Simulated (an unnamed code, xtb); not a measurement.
One start, two levels: H3O3Si (intended: SMILES O[Si](O)O), torsions set: O1-Si2-O3-H6 = -60 deg, O1-Si2-O4-H7 = 60 deg.

```xyz
7

O      0.8313    -1.2235     0.0368
Si     0.4225     0.2454     0.6190
O     -1.2137     0.1863     0.8065
O      0.9012     1.3783    -0.4417
H      0.2811    -1.9710     0.2620
H     -1.7740     0.0219     0.0535
H      0.5515     1.3624    -1.3362
```
Charge 0, spin multiplicity 2.

With GFN2-xTB in xtb the first stationary point (minimum) lies 14.80 kJ/mol below the start; the intended bonds are there; point group C1.

### Question
What does PBE0/def2-TZVP, unrestricted (unnamed code) give from the same start?

### Answer
The same connectivity: the first stationary point (minimum) lies 20.82 kJ/mol below the start; the intended bonds are there; point group C1.
Distances (Å): O1–Si2 1.648, O1–H5 0.959, Si2–O3 1.638, Si2–O4 1.643, O3–H6 0.961, O4–H7 0.959; angles (°): Si2–O1–H5 117.0, O1–Si2–O3 114.1, O1–Si2–O4 106.3, O3–Si2–O4 106.2, Si2–O3–H6 116.2, Si2–O4–H7 116.6. GFN2-xTB: This xTB method has no spin polarisation; the multiplicity only sets the occupations.
PBE0: Another start of this set ends 1.31 kJ/mol lower at this level (same bonds; that end against this one: another conformation, H–O–Si–O torsions 61/178° against 10/39/73/106/161/170°; C3).
PBE0: <S²> = 0.75. Bonds are judged by distance (1.2 times the sum of covalent radii, 1.32 for bridging hydrogen, 1.5 where pieces are held stiffly; atoms across a flat four-ring of two O, N, S or halogen bridges, and doubly bridged s-block atoms, are not joined).
